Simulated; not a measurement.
Vertical ionisation energy (eV) of eight silicon and germanium compounds: PBE beside CAM-B3LYP, computed with an electronic-structure code for isolated molecules in the bases named; differences from unrounded values. The eight are the first of their class met in an unordered collection, after screening for sound electronic states; none was chosen by its value. Functionals give these values as differences of separate SCF runs (ΔSCF), EOM-CCSD as a root; each molecule has one DFT geometry for both levels.

```
molecule                                                         basis  CAM-B3LYP
-----------------------------------------------------------  ---------  ---------
Si(H)(Cl)2(vinyl) (C2H4Cl2Si), SMILES C(=C)[SiH](Cl)Cl       def2-SVPD      10.76
Si(H)(Cl)(Me)2 (C2H7ClSi), SMILES C[SiH](C)Cl                def2-SVPD      10.84
SiF₂ClBr, SMILES F[Si](F)(Cl)Br                              def2-SVPD      11.96
Ge(F)2(Me)(OH) (CH4F2GeO), SMILES [Ge]([CH3])([OH])([F])[F]  def2-SVPD      12.65
Se(SiH3)2 (H6SeSi2), SMILES [SiH3][Se][SiH3]                 def2-SVPD       9.12
H8OSi3, SMILES [SiH2]([SiH3])O[SiH3]                         def2-SVPD      10.02
C3H10OSi2, SMILES C(C([SiH3])=C)[SiH2]O                      def2-SVPD       9.25
Si(Cl)(F)2(NCO) (CClF2NOSi), SMILES O=C=N[Si](F)(F)Cl        def2-SVPD      12.15
```

Problem. Estimate the PBE values and say how PBE differs from CAM-B3LYP over the set. (Estimate from the structure and the level; the computed values follow.)

Solution. 
| molecule | PBE | difference |
|---|---|---|
| Si(H)(Cl)2(vinyl) (C2H4Cl2Si), SMILES C(=C)[SiH](Cl)Cl | 10.17 | -0.58 |
| Si(H)(Cl)(Me)2 (C2H7ClSi), SMILES C[SiH](C)Cl | 10.21 | -0.63 |
| SiF₂ClBr, SMILES F[Si](F)(Cl)Br | 11.35 | -0.61 |
| Ge(F)2(Me)(OH) (CH4F2GeO), SMILES [Ge]([CH3])([OH])([F])[F] | 11.72 | -0.94 |
| Se(SiH3)2 (H6SeSi2), SMILES [SiH3][Se][SiH3] | 8.93 | -0.19 |
| H8OSi3, SMILES [SiH2]([SiH3])O[SiH3] | 9.48 | -0.55 |
| C3H10OSi2, SMILES C(C([SiH3])=C)[SiH2]O | 8.86 | -0.40 |
| Si(Cl)(F)2(NCO) (CClF2NOSi), SMILES O=C=N[Si](F)(F)Cl | 11.40 | -0.75 |
PBE lies below CAM-B3LYP in 8 and above it in 0 of the eight; the mean signed difference is -0.58 and the largest -0.94 eV.
